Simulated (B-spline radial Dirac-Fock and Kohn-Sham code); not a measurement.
# Photoabsorption cross section of Ac³⁺ by shell

System: Ac³⁺, [Xe] 4f14 5d10 6s2 6p6.

These are calculated numbers from a radial atomic solver; the model is Dirac-Hartree-Slater photoionisation with all multipoles and Dirac-Fock thresholds.

Computed thresholds (eV): K 106782.5, L1 19883.1, L2 19112.9, L3 15901.1, M1 5040.1, M2 4693.5, M3 3953.3, M4 3402.4, M5 3251.9, N1 1306.8, N2 1151.9, N3 960.7, N4 711.5, N5 676.1, N6 347.3, N7 338.7, O1 309.2, O2 248.8, O3 206.3, O4 114.8, O5 108.5, P1 70.47, P2 51.31, P3 43.86.

| photon energy (eV) | total (b) | K (%) | L (%) | M (%) | N (%) | O (%) | P (%) |
| --- | --- | --- | --- | --- | --- | --- | --- |
| 63.4 | 1.460e+06 | – | – | – | – | – | 100.0 |
| 136 | 2.888e+06 | – | – | – | – | 91.2 | 8.8 |
| 156 | 1.525e+06 | – | – | – | – | 87.0 | 13.0 |
| 896 | 2.748e+06 | – | – | – | 91.1 | 8.3 | 0.6 |
| 1350 | 1.437e+06 | – | – | – | 90.2 | 9.1 | 0.7 |
| 2680 | 337200 | – | – | – | 86.9 | 12.1 | 1.0 |
| 3000 | 261400 | – | – | – | 86.4 | 12.6 | 1.0 |
| 4680 | 360800 | – | – | 74.2 | 21.8 | 3.7 | 0.3 |
| 4790 | 362300 | – | – | 75.7 | 20.5 | 3.5 | 0.3 |
| 4860 | 349600 | – | – | 75.7 | 20.5 | 3.5 | 0.3 |
| 7950 | 108300 | – | – | 76.4 | 19.5 | 3.7 | 0.4 |
| 8110 | 103000 | – | – | 76.4 | 19.5 | 3.7 | 0.4 |
| 8500 | 91460 | – | – | 76.3 | 19.5 | 3.8 | 0.4 |
| 18100 | 31190 | – | 58.2 | 31.7 | 8.2 | 1.8 | 0.2 |
| 20700 | 35580 | – | 74.2 | 19.5 | 5.0 | 1.1 | 0.2 |
| 30800 | 12810 | – | 75.0 | 18.8 | 4.9 | 1.1 | 0.2 |
| 42400 | 5516 | – | 75.3 | 18.5 | 4.8 | 1.1 | 0.2 |
| 44500 | 4850 | – | 75.4 | 18.5 | 4.8 | 1.1 | 0.2 |
| 60800 | 2100 | – | 75.5 | 18.3 | 4.8 | 1.1 | 0.2 |
| 73700 | 1248 | – | 75.6 | 18.3 | 4.8 | 1.1 | 0.2 |
| 93000 | 663.7 | – | 75.6 | 18.2 | 4.8 | 1.1 | 0.2 |
| 125000 | 1325 | 77.6 | 16.9 | 4.1 | 1.1 | 0.3 | 0.0 |

Run: 8.1 s of CPU time on 1 thread of Neoverse-V1 (shared host), peak memory 0.47 GiB.
